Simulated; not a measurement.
Reactions of C$_{2}$H$_{7}$GaSe (`C[CH2][GaH][SeH]`).

Isolated molecules relaxed with PBE0-D4/def2-TZVP; ΔE leaves out vibrations. CCSD(T)/CBS adds triple-zeta CCSD(T) − MP2 to the extrapolated MP2 energy (def2 sets, frozen cores). This one scheme is used for every species. Functionals use def2-TZVPP. Elements past krypton have def2 core potentials. For Ga, Hf, In, Sb, Se outer-core shells are correlated without core-valence functions, which leaves a few kJ/mol of doubt a bond. Scalar relativity is left out up to krypton. Each species was taken in one conformer, which may not be the lowest.

```
                                                                                       reaction  r2SCAN-D4 (eV)  ωB97M-V (eV)  ωB97X-V (eV)  PBE0-D4 (eV)
      `C[CH2][GaH][SeH]` + `[CH3][In]([NH2])[Cl]` → `[CH3][In]([Cl])[SeH]` + `C[CH2][GaH][NH2]`           -0.35         -0.34         -0.34         -0.34
                                  `C[CH2][GaH][SeH]` + `CCSC` → `C[CH2][GaH][CH3]` + `CSC[SeH]`            1.44          1.40          1.41          1.44
                `C[CH2][GaH][SeH]` + `C[O][SbH][SiH3]` → `C[O][GaH][SeH]` + `C[CH2][SbH][SiH3]`           -0.55         -0.53         -0.53         -0.54
`C[CH2][GaH][SeH]` + `[OH][Hf]([F])([Cl])[Cl]` → `[OH][Hf]([F])([Cl])[SeH]` + `C[CH2][GaH][Cl]`            0.50          0.48          0.48          0.49
                                  `C[CH2][GaH][SeH]` + `COCN` → `C[CH2][GaH][NH2]` + `COC[SeH]`            0.64          0.65          0.65          0.71
                           `C[CH2][GaH][SeH]` + `CCOC(=O)CC` → `CCOC(=O)C(C)CC` + `[GaH2][SeH]`            0.25          0.21          0.19          0.25
                                  `C[CH2][GaH][SeH]` + `O=CCCl` → `Cl[CH2][GaH][SeH]` + `CCC=O`           -0.07         -0.06         -0.06         -0.06
                                               `C[CH2][GaH][SeH]` + NH₃ → `[GaH2][SeH]` + `CCN`            0.61          0.60          0.56          0.60
                                  `C[CH2][GaH][SeH]` + `CO[Si]F` → `[F][GaH][SeH]` + `CC[Si]OC`            1.08          1.14          1.08          1.08
            `C[CH2][GaH][SeH]` + `C[Si](Cl)(Cl)Cl` → `Cl[Si](Cl)(Cl)[SeH]` + `C[CH2][GaH][CH3]`            1.01          0.97          0.97          0.97
```

Give the CCSD(T)/CBS values in the same order. (Estimate.)

The program gave: -0.35, 1.41, -0.54, 0.49, 0.59, 0.27, -0.05, 0.70, 1.17, 0.95 eV.

Largest T1 diagnostic: 0.015, for `[OH][Hf]([F])([Cl])[Cl]`.

Wall times of runs on species here (4 to 23 atoms): PBE0-D4/def2-TZVPP single point (28 runs), 0.46 to 9 s each on 2 to 5 threads, plus one NVIDIA H100 GPU for 2 of the runs; wB97X-V/def2-TZVPP single point (28 runs), 1.9 to 22 s each on 2 to 5 threads, plus one NVIDIA H100 GPU for 2 of the runs; PBE0-D4/def2-TZVP relaxation (28 runs), 2.4 to 69 s each on 2 to 5 threads, plus one NVIDIA H100 GPU for 3 of the runs; PBE0-D4/def2-TZVP vibrational analysis (20 runs), 7.5 s to 3.1 min each on 2 to 4 threads. They ran on various AMD EPYC, Arm Neoverse and Intel Xeon processors (where recorded). Some hosts and some GPUs were shared, and the program was a development build.
